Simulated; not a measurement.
Name a neutral molecule of Al, C, Cl, F, Si and H with LUMO energy (PBE/def2-TZVPP) between -2.30 and -2.00 eV and HOMO–LUMO gap (ωB97M-V/def2-TZVPP) between 9.80 and 10.10 eV (PBE0-D4/def2-TZVP geometry).

`C[Si](C)(C)[Al]([F])[Cl]` (-2.05 eV, 9.87 eV). Other molecules can fit too; these were computed, each in one conformer that needn't be the lowest.

Wall time of a run on this molecule: PBE0-D4/def2-TZVP vibrational analysis, 2.3 min. It ran on one NVIDIA H100 GPU, with 2 threads (processor not recorded). Shared GPU; development build.
